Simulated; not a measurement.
Reactions of `C[O][In]([CH3])[O]C`.

Isolated molecules relaxed with PBE0-D4/def2-TZVP; ΔE leaves out vibrations. CBS: MP2 limit from def2 TZ/QZ plus the TZ coupled-cluster correction, frozen cores. This one scheme is used for every species. DFT in def2-TZVPP. B3LYP here is the variant with VWN-RPA as its local correlation; programs differ in this. Triplets are unrestricted, without spin–orbit coupling. Elements past krypton have def2 core potentials. For In outer-core shells are correlated without core-valence functions, which leaves a few kJ/mol of doubt a bond. Each species was taken in one conformer, which may not be the lowest.

| reaction | CCSD(T)/CBS(def2) (kcal/mol) |
| --- | --- |
| `C[O][In]([CH3])[O]C` + `N[SiH2]O[SiH3]` → `C[O][In]([CH3])[NH2]` + `CO[SiH2]O[SiH3]` | -7.6 |
| `C[O][In]([CH3])[O]C` + `CC(=O)O` → `COC(C)=O` + `C[O][InH][O]C` | 18.0 |
| `C[O][In]([CH3])[O]C` + H₂S → `C[O][In]([CH3])[SH]` + CH₃OH | ? |
| `C[O][In]([CH3])[O]C` + `BCOC` → `CBCOC` + `C[O][InH][O]C` | -5.5 |
| `C[O][In]([CH3])[O]C` → `[CH2]` (triplet) + `C[O][InH][O]C` | ? |
| `C[O][In]([CH3])[O]C` + `CCC` → `C[O][In]([CH3])[CH](C)C` + CH₃OH | 13.8 |
| `C[O][In]([CH3])[O]C` + NH₃ → `C[O][In]([CH3])[NH2]` + CH₃OH | 4.0 |

(1) Fill in the missing values. (Best estimate.)

Largest T1 diagnostic: 0.017, for `C[O][InH][O]C`.

Answers

(1) Computed: `C[O][In]([CH3])[O]C` + H₂S → `C[O][In]([CH3])[SH]` + CH₃OH: -15.8 kcal/mol; `C[O][In]([CH3])[O]C` → `[CH2]` (triplet) + `C[O][InH][O]C`: +111.8 kcal/mol.

Wall times of runs on species here (3 to 20 atoms): PBE0-D4/def2-TZVPP single point (16 runs), 0.25 to 7 s each on 2 to 4 threads, plus one NVIDIA H100 GPU for 4 of the runs; PBE0-D4/def2-TZVP vibrational analysis (14 runs), 1.9 s to 5.5 min each on 2 to 4 threads, plus one NVIDIA H100 GPU for 3 of the runs. They ran on various AMD EPYC and Arm Neoverse processors (where recorded). Some hosts and some GPUs were shared with other jobs. The program was a development build.
